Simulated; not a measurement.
C₇H₁₇In⁺, that is InEt2(nPr) with one electron fewer. Total charge 1; doublet. Geometry PBE-D4/def2-SVP, that of the neutral singlet; atoms count from 1.

```xyz
25

In   -0.220    0.187   -0.630
C    -0.720   -1.715   -1.656
C    -0.093   -1.814   -3.053
H    -1.826   -1.790   -1.716
H    -0.376   -2.552   -1.012
H    -0.351   -2.770   -3.561
H    -0.434   -0.998   -3.726
H     1.016   -1.763   -3.022
C    -1.544    1.948   -0.877
C    -2.794    1.874    0.012
H    -1.831    2.007   -1.949
H    -0.953    2.860   -0.652
H    -3.461    2.753   -0.129
H    -3.408    0.973   -0.201
H    -2.539    1.842    1.093
C     1.553    0.290    0.694
C     1.293   -0.315    2.083
C     2.513   -0.254    3.011
H     1.861    1.354    0.785
H     2.389   -0.246    0.193
H     0.969   -1.376    1.983
H     0.442    0.208    2.576
H     2.839    0.796    3.171
H     2.300   -0.697    4.007
H     3.374   -0.802    2.573
```

In the def2 sets In takes a core potential; there is no spin–orbit coupling.

Estimate the Mulliken populations from the PBE0/def2-TZVP orbitals of the program.


```
atom  charge (e)  spin (α − β)
 In1        0.76          0.07
  C2       -0.40         -0.03
  C3       -0.41          0.00
  H4        0.16          0.01
  H5        0.16          0.00
  H6        0.17          0.00
  H7        0.14          0.00
  H8        0.14          0.00
  C9       -0.34          0.31
 C10       -0.42          0.00
 H11        0.18          0.01
 H12        0.18         -0.01
 H13        0.19          0.04
 H14        0.16          0.00
 H15        0.15          0.01
 C16       -0.33          0.50
 C17       -0.27          0.00
 C18       -0.36          0.05
 H19        0.19          0.00
 H20        0.19          0.01
 H21        0.15          0.00
 H22        0.14          0.01
 H23        0.15          0.00
 H24        0.18          0.01
 H25        0.15          0.00
```
Mulliken values and Mayer orders depend strongly on the basis.

Where does the spin sit?

Summed by element: In 0.07, C 0.83, H 0.09, of 1 unpaired in all. Largest on single atoms: C16 0.50, C9 0.31, In1 0.07.

And the Mayer bond orders between bonded heavy atoms (over 0.3)?

In1–C2 0.90 (2.22 Å); In1–C9 0.71 (2.22 Å); In1–C16 0.57 (2.22 Å); C2–C3 1.00 (1.54 Å); C9–C10 1.03 (1.54 Å); C16–C17 1.03 (1.54 Å); C17–C18 0.97 (1.53 Å).
